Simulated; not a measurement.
`COC(=O)C(F)(F)F` + HCl → `FC(F)(F)Cl` + `COC=O` at 700 K and 1 bar (substitution at a C–C bond).

Program: an electronic-structure code. Geometries: PBE0-D4/def2-TZVP. ΔE: electronic, gas phase. CCSD(T)/CBS is the MP2 limit (def2-TZVPP, def2-QZVPP) plus CCSD(T) − MP2 in def2-TZVPP, frozen cores. This one scheme is used for every species. One conformer a species, not always the lowest.

| species | CCSD(T)/CBS energy (Eh) | H − E (kJ/mol) | S (J/(mol·K)) |
| --- | --- | --- | --- |
| `COC(=O)C(F)(F)F` | -565.67592 | 262.6 | 502.6 |
| HCl | -460.38127 | 38.4 | 211.8 |
| `FC(F)(F)Cl` | -797.19793 | 87.2 | 354.5 |
| `COC=O` | -228.84804 | 214.2 | 358.2 |

H − E and S are ideal-gas, rigid-rotor, harmonic terms from PBE0-D4/def2-TZVP, for one conformer and one mirror image of each species. 1 Eh = 2625.50 kJ/mol, R = 8.31446 J/(mol·K).

Problem. By hand: ΔE, ΔH, ΔS and ΔG.

Solution. ΔE = (-797.19793) + (-228.84804) − (-565.67592) − (-460.38127) = 0.01122 Eh = 29.5 kJ/mol. Δ(H − E) = 87.2 + 214.2 − 262.6 − 38.4 = 0.4, so ΔH = 29.9 kJ/mol. ΔS = 354.5 + 358.2 − 502.6 − 211.8 = -1.7 J/(mol·K). ΔG = 29.9 − 700 × (-1.7)/1000 = 31.1 kJ/mol.

Problem. By hand: the equilibrium constant, and the temperature at which ΔG would vanish if ΔH and ΔS stayed fixed.

Solution. log₁₀ K = −ΔG/(RT ln 10) = -2.3. ΔH and −TΔS have one sign here, so there is no such temperature. One of them is within its doubt of zero, so this could turn.

The number of gas molecules stays the same, so ΔS is small and ΔH decides. A doubt of 5 kJ/mol in ΔE shifts log₁₀ K by 0.4 here. Other conformers and mirror images would add mixing entropy, several J/(mol·K) or more a flexible species. Modes under 60 cm⁻¹, often nearly free rotors, make the harmonic entropy too high. These are equilibria of isolated gas molecules and say nothing of rates. Largest T1 diagnostic: 0.015 (customary marks: 0.02 for closed shells, 0.045 for open ones).

Wall times of runs on species here (2 to 11 atoms): CCSD(T)/def2-QZVPP single point, 0.95 s on 2 threads; MP2/def2-QZVPP single point (3 runs), 3.1 to 12 s each on 2 threads, plus one NVIDIA H100 GPU for one of the runs; CCSD(T)/def2-TZVPP single point (4 runs), 0.25 to 41 s each on 2 threads, plus one NVIDIA H100 GPU for one of the runs; PBE0-D4/def2-TZVP vibrational analysis (4 runs), 1.5 to 95 s each on 2 threads, plus one NVIDIA H100 GPU for one of the runs. The processor was AMD EPYC 7R13 (where recorded). Some hosts and some GPUs were shared, and the program was a development build.
